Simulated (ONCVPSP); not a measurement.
## Scattering properties, ONCV potential for uranium

ONCVPSP 4.0.1 input, shortened (lines: element, Z, core and valence counts, functional; n l f; lmax; l rc ep ncon nbas qcut; lloc lpopt rc5 dvloc0; l nproj debl; icmod fcfact rcfact), PBE, scalar-relativistic:

```
  U 92.00   13    4        4      upf
    1    0    2.00
    2    0    2.00
    2    1    6.00
    3    0    2.00
    3    1    6.00
    3    2   10.00
    4    0    2.00
    4    1    6.00
    4    2   10.00
    4    3   14.00
    5    0    2.00
    5    1    6.00
    5    2   10.00
    5    3    3.00
    6    0    2.00
    6    1    6.00
    6    2    1.00
    3
    0    1.38    0.00    5    9    2.90
    1    1.46    0.00    4    7    5.20
    2    2.04    0.00    4    8    3.20
    3    1.54    0.00    3    7    8.20
    4    5    0.90    1.00
    0    3    2.00
    1    2    0.90
    2    3    2.70
    3    2    3.40
    3    3.50    1.55
```

In the s channel the program set the typed energies aside and used -2.240, 0.250, 2.250 Ha. In the p channel the program set the typed energies aside and used -1.333, 0.250 Ha.

The phase is arctan(r·R′/R) of the radial function R(r), unwrapped; energies in Ha, scanned from -4 to 5 Ha. A pole is an energy at which the radial function vanishes at the test radius. The pseudo phase is shifted by a multiple of π to meet the all-electron one at the reference energy, and phase errors are pseudo minus all-electron; the curves can meet again beyond the range given. Levels narrower than the energy grid can be missing from the lists of poles.

```csv
channel,radius (bohr),reference energy (Ha),"poles, all-electron","poles, pseudo",unbroken range about the reference energy with phases within 0.05 rad,phase error 1 Ha above the reference energy (rad)
s,1.40,-2.24,2.85,2.85,the whole range,+0.000
p,1.48,-1.33,4.49,4.59,the whole range,+0.000
d,2.07,-0.52,1.89,1.89,-3.8 to 2.9,-0.001
f,1.56,-0.60,0.68,0.68,the whole range,+0.001
```

Note: ghosts flagged at negative energy: s at -323.1 eV, s at -247.8 eV, p at -179.3 eV; GHOST(+) flagged for d at 80.7 eV, p at 568.5 eV. A true bound ghost makes a file unfit for plane-wave use.

Phases in the p channel:

```json
{"E (Ha)": "-3.98", "all-electron": "1.102", "pseudo": "1.109"}
{"E (Ha)": "-3.74", "all-electron": "1.061", "pseudo": "1.066"}
{"E (Ha)": "-3.50", "all-electron": "1.012", "pseudo": "1.016"}
{"E (Ha)": "-3.26", "all-electron": "0.953", "pseudo": "0.956"}
{"E (Ha)": "-3.02", "all-electron": "0.879", "pseudo": "0.881"}
{"E (Ha)": "-2.78", "all-electron": "0.786", "pseudo": "0.788"}
{"E (Ha)": "-2.54", "all-electron": "0.669", "pseudo": "0.670"}
{"E (Ha)": "-2.30", "all-electron": "0.518", "pseudo": "0.519"}
{"E (Ha)": "-2.06", "all-electron": "0.329", "pseudo": "0.330"}
{"E (Ha)": "-1.82", "all-electron": "0.102", "pseudo": "0.102"}
{"E (Ha)": "-1.58", "all-electron": "-0.147", "pseudo": "-0.147"}
{"E (Ha)": "-1.34", "all-electron": "-0.391", "pseudo": "-0.391"}
{"E (Ha)": "-1.10", "all-electron": "-0.605", "pseudo": "-0.605"}
{"E (Ha)": "-0.86", "all-electron": "-0.778", "pseudo": "-0.778"}
{"E (Ha)": "-0.62", "all-electron": "-0.915", "pseudo": "-0.915"}
{"E (Ha)": "-0.38", "all-electron": "-1.023", "pseudo": "-1.023"}
{"E (Ha)": "-0.14", "all-electron": "-1.107", "pseudo": "-1.107"}
{"E (Ha)": "0.10", "all-electron": "-1.175", "pseudo": "-1.175"}
{"E (Ha)": "0.34", "all-electron": "-1.230", "pseudo": "-1.230"}
{"E (Ha)": "0.58", "all-electron": "-1.276", "pseudo": "-1.276"}
{"E (Ha)": "0.82", "all-electron": "-1.314", "pseudo": "-1.314"}
{"E (Ha)": "1.06", "all-electron": "-1.347", "pseudo": "-1.346"}
{"E (Ha)": "1.30", "all-electron": "-1.375", "pseudo": "-1.375"}
{"E (Ha)": "1.54", "all-electron": "-1.399", "pseudo": "-1.399"}
{"E (Ha)": "1.78", "all-electron": "-1.421", "pseudo": "-1.421"}
{"E (Ha)": "2.02", "all-electron": "-1.440", "pseudo": "-1.440"}
{"E (Ha)": "2.26", "all-electron": "-1.458", "pseudo": "-1.457"}
{"E (Ha)": "2.50", "all-electron": "-1.474", "pseudo": "-1.473"}
{"E (Ha)": "2.74", "all-electron": "-1.488", "pseudo": "-1.488"}
{"E (Ha)": "2.98", "all-electron": "-1.502", "pseudo": "-1.501"}
{"E (Ha)": "3.22", "all-electron": "-1.514", "pseudo": "-1.513"}
{"E (Ha)": "3.46", "all-electron": "-1.526", "pseudo": "-1.524"}
{"E (Ha)": "3.70", "all-electron": "-1.537", "pseudo": "-1.535"}
{"E (Ha)": "3.94", "all-electron": "-1.548", "pseudo": "-1.546"}
{"E (Ha)": "4.18", "all-electron": "-1.558", "pseudo": "-1.555"}
{"E (Ha)": "4.42", "all-electron": "-1.568", "pseudo": "-1.565"}
{"E (Ha)": "4.66", "all-electron": "-1.577", "pseudo": "-1.573"}
{"E (Ha)": "4.90", "all-electron": "-1.587", "pseudo": "-1.582"}
```

The phases are scanned on a grid, which can step over a narrow ghost, so a range of agreement may be shorter than given.

The ONCVPSP run behind this took 5.9 s of wall time on one thread (processor not recorded).
